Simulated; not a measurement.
Two isomers of C2H6SSi: A = `CC1[SiH2]S1`, B = `[SiH3]CC=S`.

Calculated with an electronic-structure code (gas phase, PBE0-D4/def2-TZVP geometries, no zero-point term in ΔE). CBS: MP2 limit from def2 TZ/QZ plus the TZ coupled-cluster correction, frozen cores. Functionals use def2-TZVPP. Each species was taken in one conformer, which may not be the lowest.

(1) Which isomer does CCSD(T)/CBS put lower? Give the gap. (Estimate.)

(2) Give E(B) − E(A) in kJ/mol with LDA (SPW92), PBE0-D4, CCSD/def2-TZVPP, CCSD(T)/def2-TZVPP, MP2/def2-TZVPP, B2PLYP, r2SCAN-D4. (Best estimate.)

(3) Does the order hold for the free energy at 298.15 K (harmonic terms from PBE0-D4)? (Best estimate.)

Largest T1 diagnostic: 0.016.

Answers

(1) Computed: A, by 69.6 kJ/mol.

(2) The program gave: LDA (SPW92) 86.4, PBE0-D4 81.4, CCSD/def2-TZVPP 63.8, CCSD(T)/def2-TZVPP 63.2, MP2/def2-TZVPP 74.4, B2PLYP 61.2, r2SCAN-D4 75.4. None reverses the order clearly.

(3) The calculation gave: Yes: G(B) − G(A) = +55.5 kJ/mol, for one conformer each.

From PBE to PBE0 (25 % exact exchange), in def2-TZVPP and without D4, E(B) − E(A) moves by +7.2 kJ/mol. In def2-TZVPP, CCSD(T) changes the Hartree–Fock value by +12.9 kJ/mol (the triples alone add −0.6 kJ/mol) and MP2 changes it by +24.1 kJ/mol.

Wall-clock times of runs on species here (10 atoms): PBE0-D4/def2-TZVPP single point (2 runs), 4.4 to 4.8 s each; PBE0-D4/def2-TZVP vibrational analysis (2 runs), 3.2 to 3.3 min each. They ran on 2 threads of Arm Neoverse V1. The hosts were shared, so the times are rough. The program was a development build.
